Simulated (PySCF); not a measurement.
These 3 structures share the formula C7H9N. Computed with PBE0-D3(BJ)/def2-SVP geometry optimisation, gas phase (PySCF). Energies are electronic, without zero-point or thermal terms, for one conformer each. No frequencies were run at this level. Point groups hold within 0.08 Å.

Question: Order them by energy at this level, lowest first, and give relative energies in kcal/mol.
A. `[CH3:1][CH2:2][c:3]1[cH:4][cH:5][cH:6][n:7][cH:8]1` with C1–C2–C3–C4 -87° (3-ethylpyridine)
B. 4,4-dimethylpent-2-ynenitrile, `CC(C)(C)C#CC#N`
C. `[NH2:1][CH2:2][c:3]1[cH:4][cH:5][cH:6][cH:7][cH:8]1` with H–N1–C2–C3 58° and -58°, N1–C2–C3–C4 -88° (benzylamine)

Answer: A (0.0), C (1.9), B (53.5).

As drawn, the lowest has an aromatic ring, which the highest lacks; the highest has a C≡N group, a C≡C bond and a quaternary carbon, which the lowest lacks. Neighbours under 2.5 kcal/mol apart (CCc1cccnc1 and NCc1ccccc1) can change places with a better method, another conformer or zero-point energy.

```tsv
SMILES	E (Eh)	E rel (kcal/mol)	dipole (D)	point group	A, B, C (MHz)
CCc1cccnc1	-326.30415	0.0	2.40	C1	4662, 1490, 1240
NCc1ccccc1	-326.30108	1.9	1.19	Cs	4592, 1468, 1214
CC(C)(C)C#CC#N	-326.21884	53.5	5.37	C3v	4530, 904.8, 904.8
```

As an exercise, what shares would exp(−E/RT) give at 298.15 K from these electronic energies alone (no entropy, no degeneracies)?

RT = 0.592 kcal/mol: CCc1cccnc1 96.3 %, NCc1ccccc1 3.7 %, CC(C)(C)C#CC#N under 0.1 %.

Run times: 3 timed runs behind this (PBE0-D3(BJ)/def2-SVP geometry optimisation; inputs of 17 atoms) took 38 to 75 s of wall time each, on one thread of various AMD EPYC, Arm Neoverse and Intel Xeon processors. The hosts were shared, so the times are rough.
